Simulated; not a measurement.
Species: Ac2.8+. Configuration: [Rn] 7s0.2 (fractional occupations, a model configuration).

Calculated with a radial shooting solver on a logarithmic mesh with Libxc functionals: Dirac Kohn-Sham, PBE, spin-unpolarised, spherical densities, finite nucleus; Fermi nuclear charge, rms radius 5.6697 fm.

Energy parts (eV):
part                       energy
total                  -701301.10
kinetic                 843573.53
electron-nucleus      -1794452.32
Hartree                 261817.70
exchange-correlation    -12240.01

Orbitals (lengths in bohr, moments of r in powers of bohr):
orbital  occ.  eigenvalue (eV)       <r^4>  small-component weight
1s1/2       2        -106777.3   2.337e-07                1.18e-01
2s1/2       2        -19709.37  0.00003224                2.76e-02
2p1/2       2        -19000.53  0.00001859                2.77e-02
2p3/2       4        -15751.07  0.00003335                2.38e-02
3s1/2       2        -4929.220    0.001150                9.42e-03
3p1/2       2        -4603.838   0.0009800                9.38e-03
3p3/2       4        -3861.890    0.001502                8.22e-03
3d3/2       4        -3334.548   0.0009602                8.11e-03
3d5/2       6        -3181.450    0.001087                7.81e-03
4s1/2       2        -1239.681     0.02383                3.37e-03
4p1/2       2        -1093.959     0.02448                3.27e-03
4p3/2       4        -903.9103     0.03629                2.82e-03
4d3/2       4        -668.4456     0.03908                2.61e-03
4d5/2       6        -633.2041     0.04368                2.50e-03
4f5/2       6        -324.6815     0.05056                2.16e-03
4f7/2       8        -315.8053     0.05344                2.11e-03
5s1/2       2        -281.5289      0.4604                1.04e-03
5p1/2       2        -226.5945      0.5667                9.45e-04
5p3/2       4        -183.9650      0.8511                7.96e-04
5d3/2       4        -103.6124       1.572                6.11e-04
5d5/2       6         -97.4334       1.781                5.79e-04
6s1/2       2         -60.2505       11.41                2.45e-04
6p1/2       2         -44.8247       18.35                1.95e-04
6p3/2       4         -37.8182       28.52                1.58e-04
7s1/2     0.2         -19.2374       270.0                5.67e-05

The highest occupied level is 7s1/2 at -19.237 eV. Summed over all electrons, <r^2> = 54.92 bohr^2, which gives a Langevin (diamagnetic) susceptibility term of -43.5 x 10^-6 cm^3/mol. The density falls to 0.001 e/bohr^3 at r = 3.87 bohr. The electron density at the nucleus is 4.846e+06 e/bohr^3.

Time and hardware: the run behind this took 0.14 s (wall time) on one thread (processor not recorded).
